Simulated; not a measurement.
Gas-phase electronic energies from the program, PBE0-D4/def2-TZVP geometries. CCSD(T)/CBS adds triple-zeta CCSD(T) − MP2 to the extrapolated MP2 energy (def2 sets, frozen cores). This one scheme is used for every species. Functionals use def2-TZVPP. For Ge outer-core shells are correlated without core-valence functions, which leaves a few kJ/mol of doubt a bond. Scalar relativity is left out up to krypton. One conformer a species, not always the lowest.

Reaction (germylene formation by 1,1-elimination): `[CH3][GeH]([NH2])[OH]` → NH₃ + `[CH3][Ge][OH]`

```json
{"level": "PBE-D4", "ΔE (kJ/mol)": "97.8"}
{"level": "CAM-B3LYP-D4", "ΔE (kJ/mol)": "111.2"}
{"level": "ωB97X-V", "ΔE (kJ/mol)": "123.8"}
{"level": "PBE-QIDH", "ΔE (kJ/mol)": "135.9"}
{"level": "BLYP", "ΔE (kJ/mol)": "62.2"}
{"level": "RPA@PBE/def2-TZVPP", "ΔE (kJ/mol)": "113.3"}
{"level": "HF/CBS(def2)", "ΔE (kJ/mol)": "114.4"}
{"level": "CCSD/CBS(def2)", "ΔE (kJ/mol)": "114.4"}
```

(1) What does CCSD(T)/CBS give? (Estimate.)

Largest T1 diagnostic among the species: 0.014.

## Answers

(1) The calculation gave: +114.8 kJ/mol. The listed levels differ from it by -17.0, -3.6, 9.0, 21.1, -52.6, -1.5, -0.4, -0.4 kJ/mol.

Leaving LDA and LC-ωPBE aside and taking each functional with its dispersion term where it has one, the values, not all of them listed here, spread over 59.8 kJ/mol, from BLYP-D4 to PBE-QIDH. LDA lies +40.2 kJ/mol from PBE without D4. At CCSD(T), def2-SVP lies +5.3 kJ/mol from the extrapolated value and def2-TZVPP +10.9 kJ/mol. The D4 term adds +10.6 kJ/mol with B3LYP and +5.9 kJ/mol with PBE0; it sums over pairs of atoms, weighted by their polarisabilities, and B3LYP, whose exchange is more repulsive, gets the larger term.

B3LYP here is the variant with VWN-RPA as its local correlation; programs differ in this.

CCSD(T)/CBS has its own doubt, a few kJ/mol and more with outer-core shells, so smaller differences from it don't rank the levels.

Wall-clock times of runs on species here (4 to 11 atoms): BLYP-D4/def2-TZVPP single point (3 runs), 0.46 to 2.6 s each; PBE0-D4/def2-TZVPP single point (3 runs), 0.46 to 3.2 s each; wB97X-V/def2-TZVPP single point (3 runs), 1.9 to 7 s each; PBE0-D4/def2-TZVP vibrational analysis (3 runs), 7.5 s to 2.5 min each. They ran on 2 to 4 threads of AMD EPYC 7R13 or Intel Xeon Platinum 8581C (where recorded). Some hosts were shared, and the program was a development build.
